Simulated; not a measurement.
Series: M@Si12 hexagonal prisms. Gas-phase values, no solvent. Each species was relaxed from one start; no search for lower structures was made at this level. Multiplicities of some members were assumed. In the def2 sets, heavy atoms carry core potentials.

The HOMO from two functionals at the same geometries (r2SCAN-D4/def2-SVP), both: PBE-D3(BJ)/def2-TZVP and r2SCAN-D4/def2-TZVP.

| species | PBE-D3(BJ)/def2-TZVP (eV) |
|---|---|
| M = W (W@Si12) | -5.71 |
| M = Ru (Ru@Si12) | -4.89 |
| M = Os (Os@Si12) | -4.76 |

Problem. What does r2SCAN-D4/def2-TZVP give for each?

Solution. 
- M = W (W@Si12): -5.92
- M = Ru (Ru@Si12): -5.10
- M = Os (Os@Si12): -4.96
Over these rows, drawn at random from the members with no instability flagged (it was tested for open shells, ions and some series alone), PBE minus r2SCAN-D4: mean +0.21 eV, from +0.20 eV to +0.21 eV.
